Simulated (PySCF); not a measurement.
Isomers of C7H10, one GFN2-xTB conformer each. Single-point energies are computed at PBE0/pcSseg-1 (PySCF, gas phase, no added dispersion term), electronic only.

Task: Rank them by PBE0/pcSseg-1 energy, lowest first (kcal/mol).
A. `[CH2:1]=[CH:2]/[CH:3]=[CH:4]/[C:5](=[CH2:6])[CH3:7]` with C1–C2–C3–C4 -179°, C3–C4–C5–C6 180°
B. `[CH:1]#[C:2][CH2:3][CH2:4][CH2:5][CH:6]=[CH2:7]` with C2–C3–C4–C5 64°, C3–C4–C5–C6 -179°, C4–C5–C6–C7 -116°
C. norbornene, `C1=C[C@H]2CC[C@@H]1C2`
D. `[CH:1]#[C:2][CH:3]1[CH2:4][CH2:5][CH2:6][CH2:7]1` with C2–C3–C4–C5 117°, C3–C4–C5–C6 29°, C4–C5–C6–C7 -42°, C5–C6–C7–C3 39° (cyclopentylacetylene)
E. `[CH2:1]=[CH:2][CH2:3][C:4](=[CH2:5])[CH:6]=[CH2:7]` with C1–C2–C3–C4 -135°, C2–C3–C4–C5 -108°, C3–C4–C6–C7 0°
F. `[CH2:1]=[CH:2]/[CH:3]=[CH:4]\[CH2:5][CH:6]=[CH2:7]` with C1–C2–C3–C4 -178°, C3–C4–C5–C6 -113°, C4–C5–C6–C7 -116°
G. `[CH2:1]=[CH:2][CH:3]([CH:4]=[CH2:5])[CH:6]=[CH2:7]` with C1–C2–C3–C4 117°, C2–C3–C4–C5 131°, C2–C3–C6–C7 123°

Result: C (0.0), A (17.1), D (25.1), F (26.6), E (27.3), G (34.0), B (43.4).

As drawn, the highest has a C≡C bond, which the lowest lacks. Neighbours under 2.5 kcal/mol apart (C#CC1CCCC1 and C=C/C=C\CC=C; C=C/C=C\CC=C and C=CCC(=C)C=C) can change places with a better method, another conformer or zero-point energy. GFN2-xTB itself gives, in the same order: 0.0, 38.8, 25.6, 48.1, 47.7, 53.8, 54.3. Both levels put the same isomer lowest; measured from each level's own lowest isomer, the values differ by up to 21.7 kcal/mol (C=C/C=C/C(=C)C: 38.8 against 17.1).

Task: Which frontier levels, dipoles and rotational constants go with these structures?

Result: 
```tsv
SMILES	HOMO (eV, PBE0/pcSseg-1)	LUMO (eV)	dipole (D)	A, B, C (MHz)
C1=C[C@H]2CC[C@@H]1C2	-6.88	0.52	0.31	3996, 3498, 3081
C=C/C=C/C(=C)C	-6.21	-1.30	0.31	7691, 1197, 1043
C#CC1CCCC1	-7.53	1.00	0.97	5678, 1897, 1627
C=C/C=C\CC=C	-6.60	-0.85	0.15	9418, 1047, 1001
C=CCC(=C)C=C	-6.77	-0.81	0.13	3688, 2107, 1459
C=CC(C=C)C=C	-7.42	-0.22	0.05	3116, 2211, 1414
C#CCCCC=C	-7.34	0.45	0.54	7089, 1148, 1052
```

Run times: 7 timed runs behind this (PBE0/pcSseg-1 NMR shielding; inputs of 17 atoms) took 16 to 42 s of wall time each (median 20 s), on one thread of Intel Xeon at 2.7 GHz (where recorded). Some hosts were shared, so the times are rough.
